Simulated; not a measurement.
Basis-set series for C4H6BFO2, SMILES `C[B-]1(F)OC=CC=[O+]1`. The species carries charge 0 and has multiplicity 1. The structure was optimised at the PBE0-D4/def2-TZVP level.

| functional | basis | functions | energy (Eh) | HOMO (eV) | LUMO (eV) |
| --- | --- | --- | --- | --- | --- |
| PBE0-D4 | def2-TZVPP | 332 | -430.99851 | -7.91 | -2.50 |
| PBE0-D4 | def2-QZVPP | 636 | -431.02090 | -7.93 | -2.53 |
| ωB97M-V | def2-TZVPP | 332 | -431.32573 | -10.06 | -0.34 |
| ωB97M-V | def2-QZVPP | 636 | -431.34658 | -10.07 | -0.39 |

Give the rows for def2-SVP. (An estimate is asked.)

Computed: 
```json
{"functional": "PBE0-D4", "basis": "def2-SVP", "functions": "142", "energy (Eh)": "-430.50974", "HOMO (eV)": "-7.88", "LUMO (eV)": "-2.43"}
{"functional": "ωB97M-V", "basis": "def2-SVP", "functions": "142", "energy (Eh)": "-430.82258", "HOMO (eV)": "-10.02", "LUMO (eV)": "-0.22"}
```

Wall-clock times of runs on this molecule (14 atoms): PBE0-D4/def2-SVP single point, 1.8 s; PBE0-D4/def2-TZVP vibrational analysis, 6.8 min. They ran on 4 threads of Arm Neoverse V2. The hosts were shared, and the program was a development build.
